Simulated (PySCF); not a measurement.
Order these species by their calculated properties.

Species are written as SMILES; each is one conformer at its optimised geometry, gas phase (atoms past krypton carry core potentials, spin–orbit coupling is left out). Electronic properties by PySCF.

The conformers computed, where there is a choice (atom-mapped SMILES and torsion angles):
- `[CH3:1][O:2][C@H:3]([SiH3:4])[SiH2:5][NH2:6]`: C1–O2–C3–Si4 -86°, O2–C3–Si5–N6 -51°, H–N6–Si5–C3 -178°, H–N6–Si5–C3 46°
- `[CH3:1][CH2:2][O:3][SiH2:4][NH:5][SiH3:6]`: C1–C2–O3–Si4 -177°, C2–O3–Si4–N5 176°, O3–Si4–N5–Si6 -3°
- `[CH:1]#[C:2][SiH2:3][PH2:4]`: H–P4–Si3–C2 -46°, H–P4–Si3–C2 48°
- `[CH3:1][CH2:2][C@@H:3]([CH3:4])[SeH:5]`: C1–C2–C3–C4 175°, H–Se5–C3–C2 -171°
- `[CH3:1][O:2][CH2:3][SiH2:4][NH:5][SiH3:6]`: C1–O2–C3–Si4 -74°, O2–C3–Si4–N5 -36°, C3–Si4–N5–Si6 -3°

Problem. Rank by HOMO energy, highest first (CAM-B3LYP/def2-SVPD at PBE0-D3(BJ)/def2-SVP geometries).
A. `C[NH][Sn]([CH3])([NH]C)[NH]C`
B. `[C@@H]([SiH2]N)(OC)[SiH3]`
C. `CCO[SiH2]N[SiH3]`
D. `N#[N]->[Mo](<-[C-]#[O+])(<-[C-]#[O+])(<-[C-]#[O+])(<-[C-]#[O+])<-[C-]#[O+]`

Solution. A (-7.40 eV), D (-8.09 eV), B (-8.44 eV), C (-8.72 eV).

Problem. Give the two extremes of that set in hartree.

Solution. `CCO[SiH2]N[SiH3]`: -0.320 Eh; `C[NH][Sn]([CH3])([NH]C)[NH]C`: -0.272 Eh.

Problem. Rank by HOMO–LUMO gap, lowest first (CAM-B3LYP/def2-SVPD at PBE0-D3(BJ)/def2-SVP geometries).
A. `C[NH][Sn]([CH3])([NH]C)[NH]C`
B. `N#[N]->[Mo](<-[C-]#[O+])(<-[C-]#[O+])(<-[C-]#[O+])(<-[C-]#[O+])<-[C-]#[O+]`
C. `[H][In]([H])([H])<-[O]1CCCC1`
D. `CCO[SiH2]N[SiH3]`

Solution. B (6.98 eV), A (8.06 eV), C (9.20 eV), D (9.73 eV).

Problem. By how much do the two ends of that ranking differ?

Solution. By 2.75 eV, between `CCO[SiH2]N[SiH3]` and `N#[N]->[Mo](<-[C-]#[O+])(<-[C-]#[O+])(<-[C-]#[O+])(<-[C-]#[O+])<-[C-]#[O+]`.

Problem. Rank by smallest rotational constant, lowest first (PBE0-D3(BJ)/def2-SVP).
A. `COC[SiH2]N[SiH3]`
B. `CO[C@H]([SiH3])[SiH2]N`
C. `CCO[SiH2]N[SiH3]`
D. `C#C[SiH2]P`
E. `N#[N]->[Mo](<-[C-]#[O+])(<-[C-]#[O+])(<-[C-]#[O+])(<-[C-]#[O+])<-[C-]#[O+]`
F. `CC[C@@H](C)[SeH]`

Solution. E (0.592 GHz), C (0.974 GHz), B (1.078 GHz), A (1.308 GHz), F (1.500 GHz), D (1.841 GHz).

Problem. Rank by vertical ionisation energy, highest first (ΔSCF CAM-B3LYP/def2-SVPD at PBE0-D3(BJ)/def2-SVP geometries).
A. `CO[C@@H]([SiH2]N)[SiH3]`
B. `CCO[SiH2]N[SiH3]`
C. `C(#C)[SiH2]P`
D. `N#[N]->[Mo](<-[C-]#[O+])(<-[C-]#[O+])(<-[C-]#[O+])(<-[C-]#[O+])<-[C-]#[O+]`

Solution. C (9.61 eV), B (9.45 eV), A (9.07 eV), D (8.63 eV).

Problem. By how much do the two ends of that ranking differ?

Solution. By 0.98 eV, between `C#C[SiH2]P` and `N#[N]->[Mo](<-[C-]#[O+])(<-[C-]#[O+])(<-[C-]#[O+])(<-[C-]#[O+])<-[C-]#[O+]`.

Problem. Rank by static isotropic polarisability, highest first (CAM-B3LYP/def2-SVPD at PBE0-D3(BJ)/def2-SVP geometries).
A. `CO[C@H]([SiH3])[SiH2]N`
B. `C[NH][Sn]([CH3])([NH]C)[NH]C`
C. `[H][In]([H])([H])<-[O]1CCCC1`
D. `C#C[SiH2]P`
E. `CCO[SiH2]N[SiH3]`
F. `N#[N]->[Mo](<-[C-]#[O+])(<-[C-]#[O+])(<-[C-]#[O+])(<-[C-]#[O+])<-[C-]#[O+]`

Solution. F (142.9 au), B (114.2 au), A (92.9 au), C (91.2 au), E (89.5 au), D (78.0 au).

Problem. Rank by lowest singlet excitation, highest first (TDDFT CAM-B3LYP/def2-SVPD at PBE0-D3(BJ)/def2-SVP geometries).
A. `N#[N]->[Mo](<-[C-]#[O+])(<-[C-]#[O+])(<-[C-]#[O+])(<-[C-]#[O+])<-[C-]#[O+]`
B. `C[NH][Sn]([CH3])([NH]C)[NH]C`
C. `[H][In]([H])([H])<-[O]1CCCC1`
D. `[SiH3]N[SiH2]OCC`

Solution. D (6.36 eV), C (5.93 eV), B (5.12 eV), A (3.54 eV).

Problem. By how much do the two ends of that ranking differ?

Solution. By 2.82 eV, between `CCO[SiH2]N[SiH3]` and `N#[N]->[Mo](<-[C-]#[O+])(<-[C-]#[O+])(<-[C-]#[O+])(<-[C-]#[O+])<-[C-]#[O+]`.

Wall-clock times: PBE0-D3(BJ)/def2-SVP geometry optimisation (6 runs, 9 to 17 atoms), 19 s to 4.7 min each; TDDFT CAM-B3LYP/def2-SVPD (6 runs, 9 to 23 atoms), 25 s to 9.2 min each. They ran on one thread of various AMD EPYC, Arm Neoverse and Intel Xeon processors (where recorded). This isn't a like-for-like benchmark. Some hosts were shared with other jobs, which can slow a run.
